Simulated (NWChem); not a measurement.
Molecule: C$_{2}$H$_{9}$BS; SMILES of its parts B.CSC

```xyz
13

B      0.2875     1.7911     0.0000
H     -0.1580     2.2901    -1.0212
H      1.4950     1.5966     0.0000
H     -0.1580     2.2901     1.0212
C      0.2687    -0.8122    -1.3840
S     -0.5210     0.0239     0.0000
C      0.2687    -0.8122     1.3840
H      1.3595    -0.6958    -1.3143
H     -0.0201    -1.8721    -1.4006
H     -0.0914    -0.3161    -2.2949
H      1.3595    -0.6958     1.3143
H     -0.0914    -0.3161     2.2949
H     -0.0201    -1.8721     1.4006
```
Atoms are numbered in this order, from 1.

All runs: NWChem. Medium grid unless said otherwise, to which SCAN and Minnesota functionals are sensitive. The geometry was optimised at PBE0/def2-SVP. B3LYP is NWChem's, with the RPA form of VWN correlation. Total energies of different functionals are on different scales.

| level | energy (Ha) | highest occupied level (eV) | orbital gap (eV) | dipole (D) |
|---|---|---|---|---|
| B3LYP/def2-SVP | -504.4726 | -7.51 | 8.16 | 4.84 |
| PBE/def2-SVP | -504.1040 | -6.42 | 6.26 | 4.76 |
| PW6B95/def2-SVP | -504.9088 | -7.82 | 8.75 | 4.85 |
| M06-L/def2-SVP | -504.4350 | -6.69 | 6.81 | 4.84 |
| M06/def2-SVP | -504.3369 | -7.69 | 8.51 | 4.75 |
| PBE0/def2-SVP | -504.1697 | -7.74 | 8.61 | 4.89 |
| CAM-B3LYP/def2-SVP | -504.3788 | -9.10 | 11.16 | 4.91 |
| MPW1K/def2-SVP | -504.4557 | -8.72 | 10.30 | 4.96 |
